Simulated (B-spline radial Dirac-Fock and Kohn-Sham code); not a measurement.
# X-ray scattering factor of Eu⁺

System: the Eu⁺ ion in the configuration [Xe] 4f8 (not the ground configuration).

Input file task.json (cfg lists n, l and occupation; rrms is the nuclear radius in fm):

```json
{"items": [{
  "Z": 63,
  "q": 1,
  "cfg": [[1, 0, 2], [2, 0, 2], [2, 1, 6], [3, 0, 2], [3, 1, 6], [3, 2, 10], [4, 0, 2], [4, 1, 6], [4, 2, 10], [4, 3, 8], [5, 0, 2], [5, 1, 6]],
  "A": 153,
  "rrms": 5.1115,
  "do": ["scatter"],
  "s": [0.0, 0.09, 0.1, 0.12, 0.14, 0.16, 0.19, 0.22, 0.26, 0.3, 0.35, 0.41, 0.48, 0.56, 0.65, 0.76, 0.89, 1.03, 1.21, 1.4, 1.64, 1.91, 2.22],
  "pz": [0, 0.1, 0.14, 0.19, 0.27, 0.37, 0.52, 0.72, 1.0, 1.4, 1.9, 2.7, 3.7, 5.1, 7.1, 9.9, 14.0, 19.0, 27.0, 37.0, 51.0],
  "hv_scatter": [1000, 2000, 5000, 8047.8, 17479.3, 20000, 100000, 500000]
}]}
```

Launch: `python xray_run.py task.json out`

Method: Dirac-Fock densities. Computed with a radial finite-basis atomic code. f₀ is the Fourier transform of the spherical electron density, S the Waller-Hartree incoherent function, and s = sin θ/λ. The electron scattering factor follows from the Mott-Bethe formula f_e = 0.023934 Å⁻¹·(Z − f₀)/s².

| s (Å⁻¹) | f₀ | S | f_e (Å) |
| --- | --- | --- | --- |
| 0 | 62.000 | 0.000 | – |
| 0.09 | 59.461 | 2.822 | 10.458 |
| 0.1 | 58.916 | 3.365 | 9.774 |
| 0.12 | 57.720 | 4.494 | 8.776 |
| 0.14 | 56.410 | 5.640 | 8.047 |
| 0.16 | 55.023 | 6.769 | 7.458 |
| 0.19 | 52.861 | 8.396 | 6.722 |
| 0.22 | 50.681 | 9.933 | 6.092 |
| 0.26 | 47.851 | 11.857 | 5.364 |
| 0.3 | 45.189 | 13.663 | 4.736 |
| 0.35 | 42.153 | 15.764 | 4.073 |
| 0.41 | 38.926 | 18.045 | 3.428 |
| 0.48 | 35.639 | 20.395 | 2.842 |
| 0.56 | 32.364 | 22.775 | 2.338 |
| 0.65 | 29.154 | 25.201 | 1.917 |
| 0.76 | 25.815 | 27.918 | 1.541 |
| 0.89 | 22.639 | 30.850 | 1.220 |
| 1.03 | 20.049 | 33.726 | 0.969 |
| 1.21 | 17.669 | 37.002 | 0.741 |
| 1.4 | 15.843 | 39.896 | 0.576 |
| 1.64 | 13.943 | 42.776 | 0.437 |
| 1.91 | 11.970 | 45.255 | 0.335 |
| 2.22 | 9.901 | 47.492 | 0.258 |

f₀ starts at the number of electrons, 62, and has fallen to half at s ≈ 0.60 Å⁻¹. The sum of ⟨r²⟩ over the electrons is 45.83 bohr². For an ion f_e diverges as s goes to zero, because of the net charge.
